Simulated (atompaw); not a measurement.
## Building the PAW (atompaw) potential for thallium (Tl) (PBE, scalar-relativistic).

thallium, PAW, made with atompaw 4.2.0.5 (PBE, scalar-relativistic). Core [Xe], reference 4f14 5d10 6s2 6p1. Waves: 6s (bound): rc 2.15 bohr; 6s channel at 0.65 Ry: rc 2.15 bohr; 6p (bound): rc 1.20 bohr; 6p channel at 0.6 Ry: rc 2.15 bohr; 5d (bound): rc 2.15 bohr; 5d channel at -0.15 Ry: rc 1.90 bohr; 4f (bound): rc 0.65 bohr; 4f channel at -5.35 Ry: rc 0.65 bohr. Local part: troulliermartins scheme with l = 4 at 0 Ry, radius 1.65 bohr. Core correction: smooth core density matched at 1.90 bohr. Augmentation charge: gaussian compensation charge, radius 1.80 bohr; PAW radius 2.15 bohr; waves and projectors: custom rrkj gramschmidtortho.

(1) Does the generator finish with these settings?

Results:

(1) No. atompaw 4.2.0.5 stopped with "atompaw: The overlap operator has at least one negative eigenvalue!": the overlap operator built from these waves and projectors is not positive definite. The 6p radius of 1.20 bohr lies inside the outermost node of the all-electron wave at 1.23 bohr.

Cost: the atompaw run behind this lasted 24 s of wall time on one thread (processor not recorded).
